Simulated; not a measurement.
Mn(C5H4F)2 (C₁₀H₈F₂Mn), relaxed as a sextet with UKS r2SCAN-D4/def2-SVP, starting from the GFN2-xTB geometry. Force threshold 0.03 eV/Å.

At r2SCAN-D4/def2-SVP a doublet of charge 0 lies 0.18 eV below the sextet, each at its own geometry.

Start:

Cartesian coordinates in Å:
```
Mn 0.320 -0.055 -0.103
C 0.129 1.095 2.076
F -0.410 0.677 3.239
C 1.489 0.943 1.719
C 1.677 1.685 0.520
C 0.436 2.271 0.157
C -0.535 1.900 1.123
H 2.257 0.517 2.344
H 2.637 1.927 0.086
H 0.290 3.013 -0.614
H -1.539 2.281 1.212
C -1.446 -0.886 -1.624
F -2.433 -0.225 -2.263
C -0.168 -1.146 -2.169
C 0.487 -2.024 -1.261
C -0.392 -2.281 -0.175
C -1.598 -1.567 -0.396
H 0.154 -0.887 -3.165
H 1.402 -2.561 -1.469
H -0.245 -3.028 0.591
H -2.511 -1.649 0.170
```

```csv
step,energy (eV),largest force component (eV/Å),SCF passes
1,-47229.7076,0.608,23
2,-47229.8901,0.625,29
3,-47229.9232,0.308,24
4,-47229.9291,0.076,23
5,-47229.9322,0.066,23
6,-47229.9361,0.147,22
7,-47229.9378,0.098,23
8,-47229.9393,0.028,23
9,-47229.9411,0.124,23
10,-47229.9412,0.293,23
11,-47229.9462,0.155,24
12,-47229.9506,0.055,22
13,-47229.9541,0.126,29
14,-47229.9589,0.087,24
15,-47229.9633,0.030,22
16,-47229.9670,0.088,23
17,-47229.9690,0.069,22
18,-47229.9706,0.029,22
19,-47229.9714,0.027,22
```

Force components are those of the run's own axes.

End:

```xyz
21

Mn    0.6332   -0.1046   -0.2094
C    -0.2858    1.1994    1.7217
F    -1.2666    0.7509    2.5122
C     1.0876    0.9268    1.9140
C     1.7802    1.5527    0.8243
C     0.8087    2.1826   -0.0154
C    -0.4862    1.9479    0.5391
H     1.5240    0.3800    2.7505
H     2.8643    1.6205    0.7135
H     1.0231    2.7819   -0.9025
H    -1.4503    2.2567    0.1345
C    -1.5785   -0.9023   -1.0817
F    -2.6632   -0.1244   -1.1618
C    -0.5867   -1.0011   -2.0835
C     0.4119   -1.8977   -1.5765
C     0.0101   -2.3157   -0.2688
C    -1.2294   -1.6798    0.0464
H    -0.6068   -0.5139   -3.0588
H     1.2737   -2.2718   -2.1326
H     0.5343   -3.0374    0.3607
H    -1.7976   -1.7507    0.9741
```

By distances, no bond broke or formed. The bond that changes most is Mn1–C6, from 2.34 to 2.30 Å (atoms count from 1).

The force fell under the threshold at step 8, but the optimiser went on and released 0.032 eV more. No frequencies were taken in this run, so the end may be a saddle point.

Run time 3.6 min (8 threads of Arm Neoverse N1 on a shared host), peak host memory 0.59 GiB.
